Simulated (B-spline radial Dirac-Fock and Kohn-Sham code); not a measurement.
# Relativistic shifts of the levels of Hs

System: neutral hassium, configuration 1s2 2s2 2p6 3s2 3p6 3d10 4s2 4p6 4d10 4f14 5s2 5p6 5d10 5f14 6s2 6p6 6d6 7s2 (predicted ground configuration).

Both columns are ΔSCF binding energies of the configuration average from an atomic code on a B-spline grid: non-relativistic Hartree-Fock with a point nucleus, and Dirac-Fock with a finite nucleus and the Coulomb interaction alone, averaged over the two j levels with weights 2j+1.

```
shell  Hartree-Fock (eV)  Dirac-Fock (eV)  shift (eV)  shift (%)
   1s           140865.5         174355.0   +33489.46     +23.77
   2s            25406.2          34973.2    +9567.04     +37.66
   2p            24682.0          28038.3    +3356.36     +13.60
   3s             6822.2           9346.2    +2524.00     +37.00
   3p             6456.6           7436.5     +979.87     +15.18
   3d             5780.3           5749.0      -31.30      -0.54
   4s             1916.0           2650.5     +734.46     +38.33
   4p             1736.4           2014.6     +278.19     +16.02
   4d             1401.6           1389.5      -12.19      -0.87
   4f              930.6            853.9      -76.73      -8.24
   5s              468.4            671.6     +203.11     +43.36
   5p              390.0            458.9      +68.95     +17.68
   5d              248.2            238.0      -10.21      -4.11
   5f              68.27            48.27      -20.00     -29.30
   6s              75.75            116.4      +40.65     +53.66
   6p              49.35            58.57       +9.22     +18.67
   6d              12.03             8.02       -4.01     -33.35
   7s               5.76             9.32       +3.57     +61.93
```

Relativity binds 1s, 2s, 2p, 3s, 3p, 4s, 4p, 5s, 5p, 6s, 6p, 7s more strongly, among those listed most of all 7s in relative terms, and 3d, 4d, 4f, 5d, 5f, 6d more weakly, because the contracted s and p shells screen the nucleus better.

Values without a named source are computed, but for edge energies of neutral atoms, which are taken from tables.
